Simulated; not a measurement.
Results of a calculation; reference values are marked as such.
All-electron atom: Bh VII in [Rn] 5f14 6d1. Code: a radial shooting solver on a logarithmic mesh with Libxc functionals. Model: Dirac Kohn-Sham, LDA (Slater exchange, Perdew-Wang correlation), spin-unpolarised, spherical densities, finite nucleus; open shells fill j = l - 1/2 first; Fermi nuclear charge, rms radius 5.97 fm (estimated from 0.836 A^(1/3) + 0.57 fm).

Radial electron density D(r) = 4 pi r^2 rho(r):

```
   r/bohr * D(r) (the largest magnitude, 215, reaches the edge; | marks zero)
0.0006317 |       *
0.0007354 |         *
0.0008493 |           *
0.0009887 |             *
 0.001142 |               *
 0.001329 |                  *
 0.001547 |                     *
 0.001787 |                        *
 0.002081 |                           *
 0.002403 |                               *
 0.002797 |                                  *
  0.00323 |                                      *
 0.003761 |                                         *
 0.004378 |                                           *
 0.005056 |                                             *
 0.005886 |                                              *
 0.006798 |                                              *
 0.007914 |                                             *
  0.00914 |                                            *
  0.01064 |                                          *
  0.01239 |                                        *
  0.01431 |                                       *
  0.01665 |                                        *
  0.01923 |                                          *
  0.02239 |                                              *
  0.02586 |                                                  *
   0.0301 |                                                     *
  0.03505 |                                                      *
  0.04047 |                                                   *
  0.04712 |                                               *
  0.05441 |                                             *
  0.06335 |                                             *
  0.07316 |                                                *
  0.08517 |                                                     *
  0.09915 |                                                      *
   0.1145 |                                                  *
   0.1333 |                                          *
    0.154 |                                     *
   0.1792 |                                     *
    0.207 |                                        *
    0.241 |                                         *
   0.2805 |                                   *
    0.324 |                          *
   0.3771 |                  *
   0.4356 |                *
   0.5071 |                *
   0.5856 |               *
   0.6817 |             *
   0.7936 |          *
   0.9166 |       *
    1.067 |     *
    1.232 |   *
    1.435 |  *
    1.657 |*
    1.929 |*
    2.245 *
    2.593 *
    3.019 *
    3.486 *
    4.059 *
    4.687 *
```

D(r) has 5 maxima, at r = 0.00633, 0.0334, 0.0953, 0.228, 0.524 bohr, and minima at 0.0144, 0.0585, 0.165, 0.457 bohr, inside which lie 2.19, 10.64, 30.36, 63.75 electrons.

Run time: the calculation behind this needed 0.26 s on one thread (processor not recorded).
